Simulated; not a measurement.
Q: Neutral einsteinium, configuration [Rn] 5f11 7s2 (the NIST ground configuration). Method: Dirac Kohn-Sham, Wu-Cohen GGA, spin-unpolarised, spherical densities, finite nucleus; open shells fill j = l - 1/2 first; Fermi nuclear charge, rms radius 5.85 fm (estimated from 0.836 A^(1/3) + 0.57 fm); computed with a radial shooting solver on a logarithmic mesh with Libxc functionals. Some entries of the table are withheld. Estimate them.

| orbital | occ. | eigenvalue (eV) | <r> (bohr) | r(max) (bohr) |
|---|---|---|---|---|
| 1s1/2 | 2 | -138576.2 | 0.01221 | 0.007068 |
| 2s1/2 | 2 | -26629.87 | 0.05032 | 0.04326 |
| 2p1/2 | 2 | -25786.20 | 0.04025 | 0.03013 |
| 2p3/2 | 4 | -20236.94 | 0.05148 | 0.04002 |
| 3s1/2 | 2 | -6874.858 | 0.1315 | 0.1226 |
| 3p1/2 | 2 | -6479.850 | 0.1229 | (1) |
| 3p3/2 | 4 | -5176.893 | 0.1430 | (2) |
| 3d3/2 | 4 | -4551.600 | (3) | 0.1011 |
| 3d5/2 | 6 | -4299.265 | (4) | 0.1062 |
| 4s1/2 | 2 | -1822.416 | 0.2839 | 0.2720 |
| 4p1/2 | 2 | -1638.428 | 0.2809 | 0.2671 |
| 4p3/2 | 4 | -1286.337 | 0.3193 | 0.3039 |
| 4d3/2 | 4 | (5) | 0.3133 | 0.2906 |
| 4d5/2 | 6 | (6) | 0.3243 | 0.3008 |
| 4f5/2 | 6 | -547.2208 | 0.3076 | 0.2515 |
| 4f7/2 | 8 | -529.8752 | 0.3129 | 0.2559 |
| 5s1/2 | 2 | -415.8981 | 0.5786 | 0.5544 |
| 5p1/2 | 2 | -340.1855 | 0.5963 | (7) |
| 5p3/2 | 4 | -249.7537 | 0.6775 | (8) |
| 5d3/2 | 4 | -138.6553 | 0.7428 | (9) |
| 5d5/2 | 6 | -125.2525 | 0.7708 | (10) |
| 6s1/2 | 2 | -57.5264 | 1.281 | 1.166 |
| 6p1/2 | 2 | -35.1925 | 1.432 | 1.265 |
| 6p3/2 | 4 | -21.4867 | 1.722 | 1.485 |
| 5f5/2 | 6 | -5.2875 | 1.143 | 0.8403 |
| 7s1/2 | 2 | -4.0412 | 3.865 | 3.243 |
| 5f7/2 | 5 | -3.5139 | 1.197 | 0.8586 |

A: 
(1) 3p1/2 r(max) (bohr): 0.1129
(2) 3p3/2 r(max) (bohr): 0.1323
(3) 3d3/2 <r> (bohr): 0.1227
(4) 3d5/2 <r> (bohr): 0.1285
(5) 4d3/2 eigenvalue (eV): -994.5712
(6) 4d5/2 eigenvalue (eV): -931.7083
(7) 5p1/2 r(max) (bohr): 0.5658
(8) 5p3/2 r(max) (bohr): 0.6396
(9) 5d3/2 r(max) (bohr): 0.6784
(10) 5d5/2 r(max) (bohr): 0.7017

The run behind this took 0.22 s of wall time on one thread (processor not recorded).
